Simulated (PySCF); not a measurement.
C4H8FNSi2.
Atom-mapped SMILES: `[CH:1]#[C:2][C@@H:3]1[SiH2:4][NH:5][SiH2:6][C@@H:7]1[F:8]`

Geometry (GFN2-xTB, Å), atoms numbered from 1 in this order:
```
atom  x, y, z in Å
C1     3.0785    0.6041    0.9378
C2     2.0691    0.2992    0.3703
C3     0.8260   -0.0613   -0.2606
Si4   -0.3296    1.4191   -0.6432
N5    -1.7655    0.4466   -0.7901
Si6   -1.7571   -1.1549   -0.1318
C7     0.0172   -1.0496    0.5873
F8    -0.1032   -0.5554    1.8859
H9     3.9704    0.8687    1.4217
H10    1.0517   -0.5712   -1.2044
H11   -0.0210    2.0396   -1.9323
H12   -0.3987    2.3830    0.4533
H13   -2.6128    0.8449   -1.1547
H14   -2.7326   -1.3345    0.9381
H15   -1.8488   -2.1683   -1.1876
H16    0.5488   -2.0011    0.6989
```

NICS is the negative of the GIAO shielding at a point without a nucleus: at the ring centre (0) and 1 Å above and below it (1); zz is the component along the ring normal. Level: GIAO PBE0/pcSseg-1 (PySCF, non-relativistic, gas phase) on the GFN2-xTB geometry, one conformer.

Ring bond lengths (Å), with Mayer bond orders in brackets: C3–Si4 1.917 (0.81), Si4–N5 1.741 (0.96), N5–Si6 1.731 (0.99), Si6–C7 1.917 (0.86), C7–C3 1.533 (0.99).

**Question.** What do the NICS probes read (ppm)?

**Answer.** 
```tsv
ring	type	NICS(0)	NICS(1), two faces	NICS(1)zz, two faces	rms pucker (Å)	centre to ring atoms, mean (Å)
C3–Si4–N5–Si6–C7	5-membered ring with N and 2 Si; formal bonds all single	-4.4	-1.9 / -3.9	0.2 / -2.0	0.19	1.48
```

**Question.** What can be read from them?

**Answer.** 
- C3–Si4–N5–Si6–C7: mean NICS(1)zz -0.9 ppm, near zero. C3, Si4, Si6, C7 have four or more neighbours, so the value isn't read as a sign of a π ring current.

**Question.** Give the inner angles of the rings and the Hirshfeld charges of the ring atoms.

**Answer.** 
- C3–Si4–N5–Si6–C7: C3 106.9° (-0.107 e), Si4 94.7° (+0.382 e), N5 118.7° (-0.333 e), Si6 95.5° (+0.371 e), C7 108.4° (-0.020 e); sum 524.3° against 540° for a flat convex ring.

Time and hardware: the PBE0/pcSseg-1 NMR shielding run behind this (16 atoms in its input) took 47 s of wall time on one thread of Intel Xeon at 2.7 GHz, with a peak memory of 0.9 GiB. The host was shared with other jobs, which can slow a run.
